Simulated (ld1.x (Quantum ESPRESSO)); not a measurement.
# Cutoff test, Ac, TM

Ac, norm-conserving Troullier–Martins (Kleinman–Bylander form), made with ld1.x (Quantum ESPRESSO) 7.5 (PBE, scalar-relativistic). Core [Xe] 4f14 5d10, reference 6s2 6p6 6d1 7s2 7p0. Waves: 6s (bound): rc 1.55 bohr; 6d (bound): rc 4.20 bohr; 5f channel at 0.35 Ry: rc 3.50 bohr; 6p (bound): rc 1.85 bohr. Local part: the p channel. Core correction: a·sin(br)/r model core inside 1.60 bohr.

Occupied shells without a wave of their own: 7s. They enter only through the test configuration that unscreens the potential, and ld1.x also counts them in the model core charge.

The pseudo-atom Hamiltonian at the reference potential is diagonalised in spherical Bessel functions j_l(qr) that vanish at 20 bohr, with q² up to the cutoff. All-electron valence levels (Ry): 6s -2.9832, 7s -0.2899, 6d -0.1655, 6p -1.4789, 7p -0.0871.

Task: How do the lowest levels (Ry) of each channel move with the cutoff, and are there ghosts?

Result:

```
cutoff (Ry)     s #1     s #2     d #1    d #2     f #1     p #1     p #2  Σ f·Δε (mRy)
          8  -2.6568  -0.2488  -0.1650  0.0451   0.0877  -1.3906  -0.0808        1274.7
         12  -2.8742  -0.2772  -0.1655  0.0450   0.0877  -1.4238  -0.0827         583.7
         15  -2.9253  -0.2858  -0.1655  0.0450   0.0877  -1.4564  -0.0854         268.8
         21  -2.9480  -0.2908  -0.1655  0.0450   0.0877  -1.4745  -0.0872         104.9
         30  -2.9586  -0.2917  -0.1655  0.0450   0.0875  -1.4761  -0.0875          71.9
         40  -2.9783  -0.2942  -0.1655  0.0450   0.0869  -1.4780  -0.0876          16.1
         45  -2.9807  -0.2945  -0.1655  0.0450   0.0837  -1.4787  -0.0877           6.9
         55  -2.9817  -0.2947  -0.1655  0.0450  -0.0627  -1.4788  -0.0877           4.0
         70  -2.9824  -0.2948  -0.1655  0.0450  -0.1667  -1.4788  -0.0877           2.0
         80  -2.9829  -0.2948  -0.1655  0.0450  -0.1709  -1.4789  -0.0877           0.8
        100  -2.9831  -0.2949  -0.1655  0.0450  -0.1713  -1.4789  -0.0877           0.2
        400  -2.9832  -0.2949  -0.1655  0.0450  -0.1719  -1.4789  -0.0877           0.0
```

Result: ghost state, extra bound levels that the all-electron valence spectrum of the same l lacks: f at -2.34 eV (a true bound ghost makes a file unfit for plane-wave use); 10 mRy is reached at 45 Ry and 1 mRy at 80 Ry.

Note: ghost state, extra bound levels that the all-electron valence spectrum of the same l lacks: f at -2.34 eV. A true bound ghost makes a file unfit for plane-wave use. ld1.x takes every shell without a wave as core, so the model core holds the 7s electrons as well and exchange and correlation see them twice. This cancels in the reference configuration, but the file is broken for other ones, and its errors say nothing about a proper core correction. 2 of 7 tests not solved or not reliable.

Time and hardware: the calculation behind this took 3 s of wall time on one thread (processor not recorded).
